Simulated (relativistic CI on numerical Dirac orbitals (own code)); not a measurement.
One change at a time: Lr XLVI

Base calculation: Dirac-Coulomb-Breit CI, KLI orbitals optimised for each configuration, a model potential for QED, unscaled Slater integrals.

Configuration list (outside the closed core [Ar] 3d10): 4s2.4p6.4d10.4f12, 4s2.4p6.4d9.4f13, 4s2.4p6.4d10.4f11.5s, 4s2.4p6.4d8.4f14, 4s2.4p6.4d10.4f10.5s2, 4s2.4p6.4d10.4f11.5p, 4s2.4p5.4d10.4f13, 4s2.4p6.4d10.4f10.5s.5p, 4s2.4p6.4d9.4f12.5s, 4s2.4p4.4d10.4f14, 4s.4p6.4d10.4f13, 4s2.4p6.4d8.4f13.5s, 4s2.4p6.4d10.4f11.5f, 4s2.4p6.4d10.4f11.6p, 4p6.4d10.4f14, 4s.4p6.4d9.4f14. Levels of other configurations are missing.

The lowest level and the first level of each name with at least 55 % of one term (blank where a level has no safe partner in the second run):

```tsv
Level	Base (eV)	Shift (eV)
4s2.4p6.4d10.4f12 3H_6	0.000	0.000
4s2.4p6.4d10.4f12 3F_4	1.817	+0.001
4s2.4p6.4d10.4f12 3P_0	20.265	0.000
4s2.4p6.4d10.4f12 3H_5	22.637	-0.028
4s2.4p6.4d10.4f12 3F_3	25.588	-0.028
4s2.4p6.4d10.4f12 3P_2	31.877	-0.028
4s2.4p6.4d10.4f12 1I_6	33.572	-0.028
4s2.4p6.4d10.4f12 3P_1	36.175	-0.027
4s2.4p6.4d10.4f12 3H_4	47.277	-0.056
4s2.4p6.4d10.4f12 1S_0	68.336	-0.055
4s2.4p6.4d10.4f11.5s 5I°_8	337.115	-0.023
4s2.4p6.4d10.4f11.5s 3I°_7	339.740	-0.006
4s2.4p6.4d10.4f11.5s 3D°_3	353.137	-0.091
4s2.4p6.4d10.4f11.5s 5I°_7	359.967	+0.090
4s2.4p6.4d10.4f11.5s 3K°_8	367.762	+0.048
4s2.4p6.4d10.4f11.5s 3P°_0	372.530	+0.022
4s2.4p6.4d10.4f11.5s 3L°_9	375.206	+0.021
4s2.4p6.4d10.4f11.5s 5D°_4	375.441	+0.018
```

At this charge energies of transitions that change n are usually good to better than 1 %, and those within a shell (Δn = 0) to a few per cent.

Problem. One thing was changed in a second run, which moved the levels as shown. Which?
A. QED terms removed
B. one mean potential for all configurations
C. configuration mixing switched off
D. Breit term removed

Solution. B. One mean potential for all configurations. One potential for all configurations removes the relaxation of the orbitals, which moves whole configurations and changes the integrals a little.

LS names give the leading component of a level, which can be under half, so a name can repeat, a term be missing and a line seem to break the LS rules.

Timing: of two timed runs behind this, the shorter needed 1.4 s of wall time and the longer 1.9 s, on one thread (processor not recorded).
